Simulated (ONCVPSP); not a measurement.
**Transferability test, ONCV potential for Np (Z = 93)**

neptunium (Np), optimised norm-conserving Vanderbilt (ONCV), made with ONCVPSP 4.0.1 (LDA (Perdew-Zunger), non-relativistic). Core [Xe] 4f14 5d10, reference 5f4 6s2 6p6 6d2 7s1. Waves: 6s+7s: rc 3.10 bohr, ncon 3, nbas 6, qcut 4.6 1/bohr, 2 projectors; 6p: rc 3.20 bohr, ncon 4, nbas 7, qcut 5.2 1/bohr, 2 projectors, debl 3.3 Ha; 6d: rc 3.65 bohr, ncon 4, nbas 9, qcut 4.3 1/bohr, 2 projectors, debl 2.7 Ha; 5f: rc 1.10 bohr, ncon 4, nbas 7, qcut 9.6 1/bohr, 2 projectors, debl 0.4 Ha. Local part: polynomial inside 1.00 bohr (lpopt 5, dvloc0 0 Ha). Core correction: none.

Energies are relative to the spin-unpolarised reference configuration 5f4 6s2 6p6 6d2 7s1; without spin polarisation the order of configurations can differ from experiment.

Task: Give the all-electron excitation energy and the error of the potential for: 5f4 6s2 6p6 6d1 7s2; 5f4 6s2 6p6 6d1 7s1; 5f4 6s2 6p6 6d1 7s0; 5f4 6s2 6p6 6d0 7s2.

Result:

```
valence configuration  charge  ΔE all-electron (eV)  error AE − PS (meV)
  5f4 6s2 6p6 6d1 7s2       0                -0.005                 -4.1
  5f4 6s2 6p6 6d1 7s1      +1                 5.848                 -1.4
  5f4 6s2 6p6 6d1 7s0      +2                16.468                 +1.7
  5f4 6s2 6p6 6d0 7s2      +1                 7.254                  -14
```

Levels in the configuration 5f4 6s2 6p6 6d1 7s2:

```csv
level,all-electron (eV),pseudo (eV)
5f,-11.265,-11.196
6s,-37.052,-37.012
6p,-22.940,-22.931
6d,-3.900,-3.907
7s,-3.603,-3.600
```

Note: ghosts flagged at negative energy: s at -383.7 eV, p at -144.5 eV; GHOST(+) flagged for d at 16.3 eV, s at 27.0 eV, f at 117.1 eV. A true bound ghost makes a file unfit for plane-wave use.

Cost: the ONCVPSP run behind this took 7.1 s (wall time) on one thread (processor not recorded).
